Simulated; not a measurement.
The rutherfordium ion Rf3+, configuration [Rn] 5f13 7s1 7p1 (not the ground configuration). Calculated with a radial shooting solver on a logarithmic mesh with Libxc functionals: Dirac Kohn-Sham, PBE, spin-unpolarised, spherical densities, finite nucleus; open shells are shared between the two j in proportion to 2j + 1; Fermi nuclear charge, rms radius 5.95 fm (estimated from 0.836 A^(1/3) + 0.57 fm).

Unscreened Slater integrals over Kohn-Sham orbitals (cm^-1). Large and small components are both included.

\begin{tabular}{lr}
integral & value \\ \hline
F0(7p3/2,7p3/2) & 57801 \\
F2(7p3/2,7p3/2) & 32186 \\
F0(7p3/2,7p1/2) & 61425 \\
G2(7p3/2,7p1/2) & 31037 \\
F0(7p3/2,7s1/2) & 64242 \\
G1(7p3/2,7s1/2) & 32766 \\
F0(7p3/2,5f7/2) & 74645 \\
F2(7p3/2,5f7/2) & 13283 \\
G2(7p3/2,5f7/2) & 3505.0 \\
G4(7p3/2,5f7/2) & 3177.7 \\
F0(7p1/2,7p1/2) & 66382 \\
F0(7p1/2,7s1/2) & 70424 \\
G1(7p1/2,7s1/2) & 47495 \\
F0(7p1/2,5f7/2) & 84564 \\
G4(7p1/2,5f7/2) & 4037.3 \\
F0(7s1/2,7s1/2) & 75738 \\
F0(7s1/2,5f7/2) & 95334 \\
G3(7s1/2,5f7/2) & 5470.2 \\
F0(5f7/2,5f7/2) & 215280 \\
F2(5f7/2,5f7/2) & 108050 \\
F4(5f7/2,5f7/2) & 71129 \\
F6(5f7/2,5f7/2) & 52469 \\
\end{tabular}

Timing: the calculation behind this took 0.3 s (wall time) on one thread (processor not recorded).
